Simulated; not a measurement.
Values are calculated unless marked as measured or tabulated.
Neutral nobelium inside a hard spherical wall (all orbitals vanish at R), configuration held at [Rn] 5f14 7s2 and not refilled when levels cross. Level of theory: scalar-relativistic Kohn-Sham, PBE, spin-polarised, spherical densities, point nucleus (a radial shooting solver on a logarithmic mesh with Libxc functionals). Eigenvalues in eV for spin up, with the zero of energy where the potential of the charges vanishes at infinity; a dash marks a level that is unbound or too diffuse for the functional's potential to be trusted. A positive occupied level is held by the wall or, in an anion where self-interaction has pushed it up, behind a barrier. The pressure on the wall is -dE/dV.

R (bohr)  E (hartree)  kinetic (hartree)    e(6s)    e(6p)   e(5f)   e(7s)  e(7p, empty)  e(6d, empty)  pressure (GPa)
free      -36592.4932          45546.736  -64.007  -25.603  -5.779  -4.128             -             -               0
20        -36592.4932          45546.736  -64.007  -25.603  -5.779  -4.128        -0.786        -0.247        < 0.0001
15        -36592.4932          45546.736  -64.006  -25.602  -5.778  -4.127        -0.759        -0.231        < 0.0001
12        -36592.4930          45546.739  -63.989  -25.585  -5.761  -4.114        -0.646        -0.173         0.00304
10        -36592.4917          45546.752  -63.906  -25.503  -5.679  -4.045        -0.362        -0.029          0.0340
5         -36592.2749          45547.881  -60.683  -22.424  -2.479   0.514         8.916         4.272            22.0
4         -36591.7938          45550.066  -57.312  -19.323   1.005   7.764        21.328         9.212             131
3.5       -36591.1122          45553.145  -53.838  -16.035   4.748  16.431        34.901        14.484             383
2.5       -36584.9588          45579.253  -34.667    5.042  26.529  74.573        114.10        46.446            5580
1.5       -36509.4147          45851.453   100.87   181.21  148.18  490.36        601.75        279.65          257000

Cost: 10 timed runs behind this took 0.37 to 0.48 s of wall time each (median 0.44 s), on one thread (processor not recorded).
